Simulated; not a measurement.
Reactions of `CN(C)B(F)S`.

Computed with an electronic-structure code on PBE0-D4/def2-TZVP structures; ΔE is electronic, products minus reactants. CCSD(T)/CBS adds triple-zeta CCSD(T) − MP2 to the extrapolated MP2 energy (def2 sets, frozen cores). This one scheme is used for every species. For Ge outer-core shells are correlated without core-valence functions, which leaves a few kJ/mol of doubt a bond. Scalar relativity is left out up to krypton. One conformer a species, not always the lowest.

Question: Order these by ΔE at CCSD(T)/CBS, lowest first. (Estimate.)
A. `CN(C)B(F)S` + `[SiH3]BCl` → `FB(S)Cl` + `CN(C)B[SiH3]`
B. `CN(C)B(F)S` + H–F → `CN(C)B(F)F` + H₂S
C. `CN(C)B(F)S` + `C[SiH2][GeH3]` → `C[SiH2]B(F)S` + `C[N](C)[GeH3]`
D. `CN(C)B(F)S` → `FBS` + `C=NC`
E. `CN(C)B(F)S` + HCl → `FB(S)Cl` + `CNC`
F. `CN(C)B(F)S` + H₂ → `CN(C)BF` + H₂S
G. `CN(C)B(F)S` + `O[SiH3]` → `FB(S)O[SiH3]` + `CNC`
H. `CN(C)B(F)S` + `B[CH2][GeH3]` → `FB(S)[CH2][GeH3]` + `BN(C)C`

Answer: B (-77.7 kJ/mol), H (-38.9 kJ/mol), A (-26.4 kJ/mol), G (-7.5 kJ/mol), F (+32.9 kJ/mol), E (+43.6 kJ/mol), C (+159.4 kJ/mol), D (+231.6 kJ/mol).

Largest T1 diagnostic: 0.014, for `FBS`.

Wall times of runs on species here: PBE0-D4/def2-TZVP vibrational analysis (18 runs), 0.15 s to 5 min each. They ran on 2 to 4 threads of various AMD EPYC, Arm Neoverse and Intel Xeon processors (where recorded). Some shared hosts; development build.
